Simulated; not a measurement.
# Two structures, one formula

The two ends of one reaction step of C₃H₁₀Si, closed shell (PBE0-D4/def2-TZVP).

A:

```csv
atom,x (Å),y (Å),z (Å)
Si1,-2.0958,-0.9542,0.3004
H2,-2.1034,0.5283,0.2280
H3,-1.1998,-1.5047,-0.7469
H4,-3.4764,-1.4551,0.0636
H5,-1.6458,-1.3956,1.6432
C6,1.3702,-0.2087,0.9885
C7,1.0663,0.8557,0.2581
C8,1.0762,0.9047,-1.2299
H9,1.3435,-0.1807,2.0715
H10,1.6590,-1.1481,0.5264
H11,0.7812,1.7745,0.7674
H12,0.0877,1.1699,-1.6188
H13,1.7702,1.6696,-1.5919
H14,1.3669,-0.0555,-1.6598
```

B:

Si1  (-1.233, -1.326, 0.339)
H2  (-0.326, 1.600, 0.581)
H3  (-1.191, -1.730, -1.092)
H4  (-1.420, -2.557, 1.155)
H5  (-2.419, -0.445, 0.533)
C6  (0.330, -0.431, 0.879)
C7  (0.523, 0.968, 0.296)
C8  (0.678, 0.983, -1.215)
H9  (0.302, -0.380, 1.973)
H10  (1.190, -1.065, 0.630)
H11  (1.406, 1.428, 0.752)
H12  (0.859, 1.994, -1.585)
H13  (1.518, 0.357, -1.530)
H14  (-0.217, 0.604, -1.718)
(Å)

Computed with an electronic-structure code (basis: def2-TZVPP); correlated methods freeze the cores. B3LYP uses VWN-RPA correlation.

(1) Which structure is lower at CCSD(T), and by how much? (An estimate is asked for; the value comes from the calculation.)

No T1 diagnostic of these runs exceeds 0.011.

Results:

(1) Computed: B, by 113.0 kJ/mol (electronic energy, against the other). By their contacts, A is a complex of C₃H₆ (C=CC) + SiH₄ and B is C₃H₁₀Si (CCC[SiH3]).

All methods give the same order:

```
      method  E(B) − E(A) (kJ/mol)
       SPW92                -144.9
      PBE-D4                -118.1
     BLYP-D4                 -94.4
   r2SCAN-D4                -120.3
      B97M-V                -114.6
     PBE0-D4                -128.9
    B3LYP-D4                -105.0
  r2SCAN0-D4                -128.5
    BHLYP-D4                -114.4
CAM-B3LYP-D4                -113.4
     wB97X-V                -124.2
     wB97M-V                -117.9
      B2PLYP                -108.2
    PBE-QIDH                -134.2
  RPA on PBE                -108.1
          HF                 -94.9
         MP2                -123.1
        CCSD                -113.6
     CCSD(T)                -113.0
```

For scale, one of the runs: CCSD(T)/def2-TZVPP, 275 basis functions (an equivalent command: `dft run in.yaml --threads 4`). Time: 2.6 min of wall clock on 4 CPU threads; the host was shared. Peak host memory: 7.4 GiB.
